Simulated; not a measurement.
Reactions of `BC(C)=C(B)Cl`.

Gas-phase electronic energies from the program, PBE0-D4/def2-TZVP geometries. CCSD(T)/CBS is the MP2 limit (def2-TZVPP, def2-QZVPP) plus CCSD(T) − MP2 in def2-TZVPP, frozen cores. This one scheme is used for every species. Double bonds are as drawn, so ΔE can hold a change between cis and trans. For Br, Se outer-core shells are correlated without core-valence functions, which leaves a few kJ/mol of doubt a bond. Scalar relativity is left out up to krypton. Each species was taken in one conformer, which may not be the lowest. Close contacts that the SMILES don't draw, and that count in the energies: Cl···B 2.23 Å in `B/C(C)=C(/B)Cl`; Br···B 2.28 Å in `BC(C)Br`.

(1) Order these by ΔE at CCSD(T)/CBS, lowest first. (An estimate is asked.)
A. `B/C(C)=C(/B)Cl` + `BO` → `BOB` + `B/C(C)=C/Cl`
B. `B/C(C)=C(/B)Cl` + NH₃ → `BN` + `B/C(C)=C/Cl`
C. `B/C(C)=C(/B)Cl` + `CCBr` → `BC(C)Br` + `B/C(C)=C/Cl`
D. `B/C(C)=C(/B)Cl` + `O=COCF` → `BC(F)OC=O` + `B/C(C)=C/Cl`
E. `B/C(C)=C(/B)Cl` + `Cl[SiH2][SeH]` → `B[Se][SiH2]Cl` + `B/C(C)=C/Cl`

Largest T1 diagnostic: 0.015, for `BC(F)OC=O`.

Answers

(1) B (-135.8 kJ/mol), A (-100.8 kJ/mol), E (-85.7 kJ/mol), C (-17.5 kJ/mol), D (+24.3 kJ/mol).

Wall times of runs on species here: CCSD(T)/def2-TZVPP single point (12 runs), 1.6 s to 15 min each. They ran on 2 to 4 threads of various AMD EPYC, Arm Neoverse and Intel Xeon processors (where recorded), plus one NVIDIA H100 GPU for one of the runs. Some shared hosts and GPUs; development build.
